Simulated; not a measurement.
Pb III, configuration [Hg]. All-electron calculation, scalar-relativistic Kohn-Sham, PBE, spin-unpolarised, spherical densities, finite nucleus; Fermi nuclear charge, rms radius 5.5012 fm. Program: a radial shooting solver on a logarithmic mesh with Libxc functionals.

Normalised radial functions P(r) = r R(r), r in bohr:

```
   r/bohr * 5p, o 5d (the largest magnitude, 1.14, reaches the edge; | marks zero, & curves that meet)
0.0009665                             &
  0.00131                             &
 0.001775                             &
 0.002406                             &
 0.003261                             &
 0.004419                             o*
 0.005989                             o*
 0.008182                             o *
  0.01109                             o  *
  0.01503                             o   *
  0.02037                             |o    *
   0.0276                             |o     *
  0.03741                             |  o   *
   0.0507                             |   o*
  0.06872                             *     o
  0.09313                      *      |       o
   0.1262                  *          |      o
   0.1711                       *     | o
   0.2318                       o     |      *
   0.3142                 o           |              *
   0.4258                     o       |       *
   0.5771                 *           |    o
   0.7821  *                          |                 o
    1.068    *                        |                      o
    1.448               *             |                  o
    1.962                        *    |           o
     2.66                            *|    o
    3.605                             *o
    4.885                             &
    6.621                             &
    8.973                             &
```

5p: eigenvalue -102.62 eV, 3 radial nodes at r = 0.0693, 0.200, 0.486 bohr, <r> = 0.977 bohr, 90 % of the charge inside 1.41 bohr. 5d: eigenvalue -37.854 eV, 2 radial nodes at r = 0.183, 0.523 bohr, <r> = 1.29 bohr, 90 % of the charge inside 1.95 bohr.

The calculation behind this needed 6.4 s of wall time on one thread (processor not recorded).
